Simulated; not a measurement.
Valence configurations of Pu2+ (all share [Rn]). All-electron calculation, scalar-relativistic Kohn-Sham, r2SCAN, spin-polarised, spherical densities, finite nucleus; open shells are filled with parallel spins first (spin-orbit coupling, left out, can overturn this in heavy ions); meta-GGA in the generalised Kohn-Sham scheme; Fermi nuclear charge, rms radius 5.8948 fm. Program: a radial shooting solver on a logarithmic mesh with Libxc functionals. Energies are relative to 5f6; eigenvalues in eV for spin up.

| valence | E (eV) | moment (Bohr magnetons) | e(5f) | e(6d) | e(7p) | e(7s) |
|---|---|---|---|---|---|---|
| 5f6 | 0.000 | 6 | -16.304 | - | - | - |
| 5f5 7s1 | 3.436 | 6 | -21.443 | - | - | -16.765 |
| 5f5 7p1 | 8.783 | 6 | -22.794 | - | -12.019 | - |
| 5f5 6d1 | 4.087 | 6 | -19.782 | -14.806 | - | - |
| 5f5.5 7p0.5 | 3.906 | 6 | -19.524 | - | -10.855 | - |
| 5f4.5 7s0.5 7p1 | 12.019 | 6 | -25.481 | - | -12.704 | -18.287 |
| 5f5.5 7s0.5 | 1.412 | 6 | -18.845 | - | - | -15.480 |
| 5f3.5 7s2 7p0.5 | 19.952 | 4 | -30.562 | - | -13.059 | -19.305 |
| 5f4 7p2 | 21.972 | 6 | -29.512 | - | -13.914 | - |
| 5f4.5 7s1 7p0.5 | 9.176 | 6 | -24.815 | - | -12.301 | -18.116 |

NIST lists [Rn] 5f6 as the ground configuration; this level of theory agrees among the configurations tried. The energies are those of spherical high-spin densities, not of single terms.

Cost: 10 timed runs behind this took 0.26 to 0.29 s of wall time each (median 0.28 s), on one thread (processor not recorded).
